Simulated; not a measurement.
The numbers below are computed, except where a source is named.
Species: B+. Configuration: [He] 2s2 (the NIST ground configuration).

Level of theory: scalar-relativistic Kohn-Sham, revPBE, spin-polarised, spherical densities, point nucleus (a radial shooting solver on a logarithmic mesh with Libxc functionals).

Energy parts (Ry):
| part | energy |
|---|---|
| total | -48.68948 |
| kinetic | 48.55902 |
| electron-nucleus | -109.31816 |
| Hartree | 19.25172 |
| exchange-correlation | -7.18207 |

Orbitals (lengths in bohr, moments of r in powers of bohr; <r^-3> diverges for s and p1/2; r(max) is where P^2 peaks; r(90%) holds 90 % of the orbital's charge):
[
 {"orbital": "1s", "occ.": "2", "eigenvalue (Ry)": "-14.24350", "<r^-3>": "-", "<r>": "0.3285", "r(90%)": "0.590", "r(max)": "0.2103"},
 {"orbital": "2s", "occ.": "2", "eigenvalue (Ry)": "-1.43514", "<r^-3>": "-", "<r>": "1.779", "r(90%)": "2.78", "r(max)": "1.449"}
]

The highest occupied level is 2s at -19.526 eV. Summed over all electrons, <r^2> = 7.792 bohr^2, which gives a Langevin (diamagnetic) susceptibility term of -6.17 x 10^-6 cm^3/mol. The density falls to 0.001 e/bohr^3 at r = 3.32 bohr. For comparison, the ionisation energy in NIST's Atomic Spectra Database is 25.155 eV (measured). In exact Kohn-Sham theory the highest level is minus the ionisation energy, but local and semilocal functionals leave it too shallow, through self-interaction and a potential that decays too fast; potentials with the right tail come closer.

Cost: the calculation behind this took 0.1 s of wall time on one thread of Arm Neoverse N1. The host was shared with other jobs.
